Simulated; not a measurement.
The mean radii <r> (bohr) of the occupied orbitals of an atom or ion are listed with their occupations. Method: Dirac Kohn-Sham, PBE, spin-unpolarised, spherical densities, point nucleus; computed with a radial shooting solver on a logarithmic mesh with Libxc functionals.

orbital  occ.      <r>
1s1/2       2  0.01342
2s1/2       2  0.05555
2p1/2       2  0.04493
2p3/2       4  0.05531
3s1/2       2   0.1447
3p1/2       2   0.1359
3p3/2       4   0.1545
3d3/2       4   0.1332
3d5/2       6   0.1387
4s1/2       2   0.3141
4p1/2       2   0.3123
4p3/2       4   0.3490
4d3/2       4   0.3451
4d5/2       6   0.3560
4f5/2       6   0.3438
4f7/2       8   0.3491
5s1/2       2   0.6481
5p1/2       2   0.6716
5p3/2       4   0.7447
5d3/2       4   0.8141
5d5/2       6   0.8367
6s1/2       2    1.259

Name the element and its charge. Open shells, if any, are shared by 2j + 1.

Answer. Z = 93, neptunium, charge +13: Np13+ in [Hg]. The 1s radius gives Z: for a bare nucleus <r> = (2 gamma + 1)/(2Z) with gamma = sqrt(1 - (Z/c)^2), 0.01327 bohr for Z = 93, and screening makes it slightly larger (0.01342 here). The occupations add up to 80, and the charge is Z minus that.

Run time: the run behind this took 0.21 s of wall time on one thread (processor not recorded).
